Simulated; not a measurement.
Reactions of CH$_{5}$ClGaNO, SMILES `C[O][Ga]([NH2])[Cl]`.

Isolated molecules relaxed with PBE0-D4/def2-TZVP; ΔE leaves out vibrations. CBS: MP2 limit from def2 TZ/QZ plus the TZ coupled-cluster correction, frozen cores. This one scheme is used for every species. Functionals use def2-TZVPP. For Br, Ga outer-core shells are correlated without core-valence functions, which leaves a few kJ/mol of doubt a bond. Scalar relativity is left out up to krypton. Each species was taken in one conformer, which may not be the lowest.

```json
{"reaction": "`C[O][Ga]([NH2])[Cl]` + HBr → `[NH2][Ga]([Cl])[Br]` + CH₃OH", "CCSD(T)/CBS(def2) (kcal/mol)": "-17.4"}
{"reaction": "`C[O][Ga]([NH2])[Cl]` + HCl → `C[O][Ga]([Cl])[Cl]` + NH₃", "CCSD(T)/CBS(def2) (kcal/mol)": "-16.1"}
{"reaction": "`C[O][Ga]([NH2])[Cl]` + NH₃ → `[NH2][Ga]([NH2])[Cl]` + CH₃OH", "CCSD(T)/CBS(def2) (kcal/mol)": "3.9"}
{"reaction": "`C[O][Ga]([NH2])[Cl]` + HCl → `[NH2][Ga]([Cl])[Cl]` + CH₃OH", "CCSD(T)/CBS(def2) (kcal/mol)": "-14.4"}
{"reaction": "`C[O][Ga]([NH2])[Cl]` + CH₄ → `C[O][Ga]([CH3])[Cl]` + NH₃", "CCSD(T)/CBS(def2) (kcal/mol)": "?"}
{"reaction": "`C[O][Ga]([NH2])[Cl]` + H–F → `[NH2][Ga]([F])[Cl]` + CH₃OH", "CCSD(T)/CBS(def2) (kcal/mol)": "-5.3"}
{"reaction": "`C[O][Ga]([NH2])[Cl]` + H₂S → `[NH2][Ga]([SH])[Cl]` + CH₃OH", "CCSD(T)/CBS(def2) (kcal/mol)": "?"}
{"reaction": "`C[O][Ga]([NH2])[Cl]` + H–F → `C[O][Ga]([NH2])[F]` + HCl", "CCSD(T)/CBS(def2) (kcal/mol)": "?"}
{"reaction": "`C[O][Ga]([NH2])[Cl]` + H₂O → `C[O][Ga]([OH])[Cl]` + NH₃", "CCSD(T)/CBS(def2) (kcal/mol)": "-2.3"}
{"reaction": "`C[O][Ga]([NH2])[Cl]` + NH₃ → `C[O][Ga]([NH2])[NH2]` + HCl", "CCSD(T)/CBS(def2) (kcal/mol)": "21.2"}
```

(1) Fill in the missing values. (An estimate is asked.)

Largest T1 diagnostic: 0.013, for `C[O][Ga]([NH2])[F]`.

## Answers

(1) Computed: `C[O][Ga]([NH2])[Cl]` + CH₄ → `C[O][Ga]([CH3])[Cl]` + NH₃: +10.9 kcal/mol; `C[O][Ga]([NH2])[Cl]` + H₂S → `[NH2][Ga]([SH])[Cl]` + CH₃OH: -8.7 kcal/mol; `C[O][Ga]([NH2])[Cl]` + H–F → `C[O][Ga]([NH2])[F]` + HCl: +9.5 kcal/mol.

Wall-clock times of runs on species here (2 to 12 atoms): PBE0-D4/def2-TZVPP single point (19 runs), 0.15 to 12 s each on 2 to 4 threads; CCSD(T)/def2-TZVPP single point (19 runs), 0.25 s to 7.4 min each on 2 to 4 threads, plus one NVIDIA H100 GPU for 3 of the runs; PBE0-D4/def2-TZVP relaxation (19 runs), 0.6 s to 9 min each on 2 to 4 threads, plus one NVIDIA H100 GPU for 3 of the runs; PBE0-D4/def2-TZVP vibrational analysis (16 runs), 0.8 s to 8.5 min each on 2 to 4 threads. They ran on various AMD EPYC, Arm Neoverse and Intel Xeon processors (where recorded). Some hosts and some GPUs were shared with other jobs. The program was a development build.
